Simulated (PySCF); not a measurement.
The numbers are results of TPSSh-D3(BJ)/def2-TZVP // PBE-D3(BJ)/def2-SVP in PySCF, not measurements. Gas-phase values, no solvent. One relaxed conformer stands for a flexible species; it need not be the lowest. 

Reference species: [Zn(CH3)(Cl)] (neutral, multiplicity 1).

HOMO: -7.89 eV
charge on the central atom (meta-Löwdin): 1.11 e
mean distance from the central atom to its bonded neighbours: 2.027 Å
coordination number: 2

Changed species: [Zn(CH3)(SH)] (Y = SH; the reference has Y = Cl).

Q: Predict the effect on the HOMO, charge on the central atom (meta-Löwdin), mean distance from the central atom to its bonded neighbours and coordination number.

A: the HOMO increases by 1.44 eV, to -6.45 eV; the charge on the central atom (meta-Löwdin) falls by 0.05 e, to 1.06 e; the mean distance from the central atom to its bonded neighbours increases by 0.040 Å, to 2.067 Å; the coordination number hardly moves.
